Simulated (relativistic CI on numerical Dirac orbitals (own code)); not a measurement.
## Inner-shell lines of Ts CVI

Method of calculation: Dirac-Coulomb-Breit CI, orbitals from a KLI potential per configuration, QED by a radiative potential, valence Slater integrals scaled by 0.85 (own radial code, finite nucleus).

Configurations in the expansion (outside the closed core 2s2 2p6): 1s2.3s2, 1s.3s2.3p, 1s.3s2.4p, 1s.3s.3p.4p, 1s2.3s.3p, 1s.3s.3p2. Levels of other configurations are missing.

The table holds the strongest lines. The upper levels have an inner-shell vacancy. Auger decay, open to those above the ionisation limit, is not computed, and radiative decays to configurations outside the model are missing too. Absolute energies can be off by a few tenths of a per cent, and at this charge the scaling can make term splittings too narrow, so close lines can change order. LS names give the leading component, which can be well under half, for lower levels too. Brackets number the levels in order of energy.

```
    λ (Å)                  Upper                Lower   A (s⁻¹)  gA (s⁻¹)
0.0603055     1s.3s.3p2 5P_1 [8]  1s2.3s.3p 3P°_1 [3]  1.26e+16  3.77e+16
0.0602877    1s.3s2.3p 3P°_1 [6]     1s2.3s2 1S_0 [1]  1.28e+16  3.84e+16
0.0602786    1s.3s.3p2 3D_3 [12]  1s2.3s.3p 3P°_2 [4]  1.26e+16  8.84e+16
0.0602776    1s.3s.3p2 3D_2 [15]  1s2.3s.3p 1P°_1 [5]  8.78e+15  4.39e+16
0.0602774    1s.3s.3p2 5P_2 [13]  1s2.3s.3p 3P°_2 [4]  9.76e+15  4.88e+16
0.0602719    1s.3s.3p2 3D_1 [17]  1s2.3s.3p 1P°_1 [5]  1.01e+16  3.02e+16
 0.060268    1s.3s.3p2 3P_1 [14]  1s2.3s.3p 3P°_2 [4]  9.26e+15  2.78e+16
0.0591478    1s.3s.3p2 5P_2 [13]  1s2.3s.3p 3P°_1 [3]  4.80e+15  2.40e+16
0.0591387    1s.3s.3p2 3P_1 [14]  1s2.3s.3p 3P°_1 [3]  1.44e+16  4.32e+16
0.0591316    1s.3s.3p2 3D_2 [15]  1s2.3s.3p 3P°_1 [3]  1.33e+16  6.66e+16
0.0591312    1s.3s.3p2 3P_1 [14]  1s2.3s.3p 3P°_0 [2]  1.38e+16  4.14e+16
0.0591297    1s.3s.3p2 3P_0 [16]  1s2.3s.3p 3P°_1 [3]  2.99e+16  2.99e+16
0.0591261    1s.3s.3p2 3D_1 [17]  1s2.3s.3p 3P°_1 [3]  1.08e+16  3.23e+16
0.0591186    1s.3s.3p2 3D_1 [17]  1s2.3s.3p 3P°_0 [2]  1.63e+16  4.88e+16
 0.059106   1s.3s2.3p 1P°_1 [11]     1s2.3s2 1S_0 [1]  3.03e+16  9.08e+16
0.0591056    1s.3s.3p2 5P_3 [20]  1s2.3s.3p 3P°_2 [4]  7.72e+15  5.40e+16
   0.0591    1s.3s.3p2 1D_2 [18]  1s2.3s.3p 3P°_1 [3]  1.22e+16  6.10e+16
0.0590943    1s.3s.3p2 1P_1 [23]  1s2.3s.3p 1P°_1 [5]  3.79e+16  1.14e+17
0.0590904    1s.3s.3p2 3P_2 [21]  1s2.3s.3p 3P°_2 [4]  3.70e+16  1.85e+17
 0.059085    1s.3s.3p2 3S_1 [22]  1s2.3s.3p 3P°_2 [4]  1.88e+16  5.65e+16
0.0590758    1s.3s.3p2 3P_2 [24]  1s2.3s.3p 1P°_1 [5]  1.07e+16  5.36e+16
0.0590676    1s.3s.3p2 1S_0 [25]  1s2.3s.3p 1P°_1 [5]  2.24e+16  2.24e+16
0.0572753  1s.3s.3p.4p 3D_3 [44]  1s2.3s.3p 3P°_2 [4]  4.37e+15  3.06e+16
0.0568846  1s.3s.3p.4p 3P_2 [37]  1s2.3s.3p 3P°_1 [3]  5.23e+15  2.62e+16
 0.056883  1s.3s.3p.4p 3S_1 [38]  1s2.3s.3p 3P°_1 [3]  1.01e+16  3.02e+16
0.0568706  1s.3s.3p.4p 3D_1 [41]  1s2.3s.3p 3P°_0 [2]  1.22e+16  3.66e+16
0.0568488   1s.3s2.4p 1P°_1 [35]     1s2.3s2 1S_0 [1]  1.26e+16  3.79e+16
0.0568452  1s.3s.3p.4p 3D_2 [42]  1s2.3s.3p 3P°_1 [3]  6.36e+15  3.18e+16
0.0568446  1s.3s.3p.4p 3P_2 [53]  1s2.3s.3p 3P°_2 [4]  6.47e+15  3.23e+16
 0.056843  1s.3s.3p.4p 5P_3 [54]  1s2.3s.3p 3P°_2 [4]  5.72e+15  4.00e+16
0.0568406  1s.3s.3p.4p 3P_1 [55]  1s2.3s.3p 3P°_2 [4]  1.15e+16  3.46e+16
0.0568396  1s.3s.3p.4p 3D_2 [60]  1s2.3s.3p 1P°_1 [5]  6.14e+15  3.07e+16
0.0568346  1s.3s.3p.4p 3D_3 [56]  1s2.3s.3p 3P°_2 [4]  3.45e+15  2.42e+16
0.0568319  1s.3s.3p.4p 3P_2 [58]  1s2.3s.3p 3P°_2 [4]  4.49e+15  2.25e+16
0.0568072  1s.3s.3p.4p 3D_3 [62]  1s2.3s.3p 3P°_2 [4]  3.41e+15  2.39e+16
```

Time and hardware: the run behind this took 0.27 s (wall time) on one thread (processor not recorded).
